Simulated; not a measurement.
Ionisation ladder of cobalt, from Co22+ to Co26+. Each ion is in the ground configuration listed by NIST, and IE = E(next ion) - E(this ion), with E = 0 for the bare nucleus. Calculated with a radial shooting solver on a logarithmic mesh with Libxc functionals: scalar-relativistic Kohn-Sham, PBE, spin-unpolarised, spherical densities, point nucleus.

species  configuration  E (hartree)  IE, Delta-SCF (eV)  -e(HOMO) (eV)  HOMO  <r> HOMO (bohr)  IE, NIST (eV)       kind  error (eV)
Co22+     [He] 2s2 2p1   -949.96530              1947.3         1891.1    2p            0.202           1961  semi-emp.       -13.5
Co23+         [He] 2s2   -878.40357              2123.6         2076.5    2s            0.232           2119  semi-emp.        +4.2
Co24+         [He] 2s1   -800.36111              2215.8         2170.6    2s            0.230         2218.9     theory        -3.1
Co25+             [He]   -718.93373              9589.2         9384.3    1s           0.0557         9544.2     theory       +45.0
Co26+              1s1   -366.53665              9974.0         9791.6    1s           0.0550        10012.1     theory       -38.2

Reference values: NIST Atomic Spectra Database (exp. = measured, semi-emp. = semi-empirical, theory = theoretical value adopted there). Errors are taken from the NIST values before rounding. The ionisation energy per charge of the ion left behind rises most, in proportion, at Co25+ ([He]), from 88.630 to 368.82 eV. Spin polarisation and multiplet splitting are left out, so open shells lie too high by an amount that depends on their filling.

Beside tabulated values, note that spin-unpolarised runs miss the spin-polarisation part of the exchange energy of open shells.

Timing: 5 timed runs behind this took 0.02 to 0.04 s of wall time each (median 0.03 s), on one thread (processor not recorded).
